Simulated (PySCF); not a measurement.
Isomers of C5H14SSi, from PySCF 2.14.0, PBE0-D3(BJ)/def2-SVP geometry optimisation, gas phase. One conformer each, no zero-point energy, no frequencies.

Problem. Which isomer lies lowest at this level?
A. `[CH3:1][CH2:2][C@H:3]([CH3:4])[S:5][SiH2:6][CH3:7]` with C1–C2–C3–C4 -172°, C2–C3–S5–Si6 -144°, C3–S5–Si6–C7 -179°: A = 2884, B = 916.5, C = 795.8 MHz, dipole 0.87 D
B. `[CH3:1][CH2:2][C@@H:3]([CH3:4])[CH2:5][S:6][SiH3:7]` with C1–C2–C3–C4 -63°, C2–C3–C5–S6 173°, C3–C5–S6–Si7 -67°: A = 3181, B = 816.9, C = 794.0 MHz, dipole 1.70 D
C. `[CH3:1][S:2][SiH2:3][C:4]([CH3:5])([CH3:6])[CH3:7]` with C1–S2–Si3–C4 180°: A = 3311, B = 948.7, C = 894.5 MHz, dipole 0.89 D

Solution. A. That is `CC[C@H](C)S[SiH2]C`, 5.3 kcal/mol below the next.

```json
{"SMILES": "CC[C@H](C)S[SiH2]C", "mapped SMILES": "[CH3:1][CH2:2][C@H:3]([CH3:4])[S:5][SiH2:6][CH3:7]", "E (Eh)": "-885.83614", "relative (kcal/mol)": "0.0", "relative (kJ/mol)": "0.0", "dipole (D)": "0.87"}
{"SMILES": "CS[SiH2]C(C)(C)C", "mapped SMILES": "[CH3:1][S:2][SiH2:3][C:4]([CH3:5])([CH3:6])[CH3:7]", "E (Eh)": "-885.82771", "relative (kcal/mol)": "5.3", "relative (kJ/mol)": "22.1", "dipole (D)": "0.89"}
{"SMILES": "CC[C@@H](C)CS[SiH3]", "mapped SMILES": "[CH3:1][CH2:2][C@@H:3]([CH3:4])[CH2:5][S:6][SiH3:7]", "E (Eh)": "-885.81846", "relative (kcal/mol)": "11.1", "relative (kJ/mol)": "46.4", "dipole (D)": "1.70"}
```

As drawn, the lowest has an Si–C bond, which the highest lacks.

Cost: 3 timed runs behind this (PBE0-D3(BJ)/def2-SVP geometry optimisation; inputs of 21 atoms) took 1.7 to 6 min of wall time each, on one thread of Arm Neoverse N1 or Intel Xeon at 2.5 GHz. The hosts were shared with other jobs.
